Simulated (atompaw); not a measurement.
**Si (Z = 14) PAW (atompaw): all-electron and pseudo phase curves**

| Item | Value |
| --- | --- |
| Element | Si (Z = 14) |
| Generator | atompaw 4.2.0.5 |
| Type | PAW |
| Functional | PBE |
| Relativity | scalar-relativistic |
| Frozen core | [Ne] |
| Valence charge | 4 |
| Reference configuration | 3s2 3p1.75 (charge +0.25) |
| Partial waves | 3s (bound): rc 1.95 bohr; 3s channel at -0.6 Ry: rc 1.95 bohr; 3p (bound): rc 1.95 bohr; 3p channel at 0.08 Ry: rc 1.95 bohr |
| Local potential | troulliermartins scheme with l = 2 at 1 Ry, radius 1.30 bohr |
| Core correction | smooth core density matched at 1.70 bohr |
| Augmentation charge | gaussian compensation charge, radius 1.90 bohr; PAW radius 1.95 bohr; waves and projectors: custom polynom vanderbiltortho |

The phase is arctan(r·u′/u) with u = r·R(r), unwrapped; energies in Ry, scanned from -3 to 5 Ry. A pole is an energy at which the radial function vanishes at the test radius. The pseudo phase is shifted by a multiple of π to meet the all-electron one at the reference energy, and phase errors are pseudo minus all-electron; the curves can meet again beyond the range given. Levels narrower than the energy grid can be missing from the lists of poles.

Problem. For each channel, where are the poles, and over which energies does the pseudopotential scatter like the atom?

Solution.

```tsv
channel	radius (bohr)	reference energy (Ry)	poles, all-electron	poles, pseudo	unbroken range about the reference energy with phases within 0.05 rad	phase error 1 Ry above the reference energy (rad)
s	1.96	-0.93	2.12	2.12	the whole range	+0.000
p	1.96	-0.43	3.09	2.57, 3.61	below 2.6	-0.000
```

Note: ghost state, extra bound levels that the all-electron valence spectrum of the same l lacks: s at -575.2 eV. A true bound ghost makes a file unfit for plane-wave use.

Phases in the s channel:

```tsv
E (Ry)	all-electron	pseudo
-3.00	1.114	1.114
-2.52	1.017	1.017
-2.04	0.851	0.851
-1.56	0.526	0.526
-1.08	-0.097	-0.097
-0.60	-0.761	-0.761
-0.12	-1.126	-1.126
0.36	-1.311	-1.311
0.84	-1.418	-1.419
1.32	-1.490	-1.490
1.80	-1.542	-1.542
2.28	-1.583	-1.584
2.76	-1.619	-1.619
3.24	-1.652	-1.652
3.72	-1.683	-1.685
4.20	-1.716	-1.719
4.68	-1.753	-1.757
```

Cost: the atompaw run behind this took 0.48 s of wall time on one thread (processor not recorded).
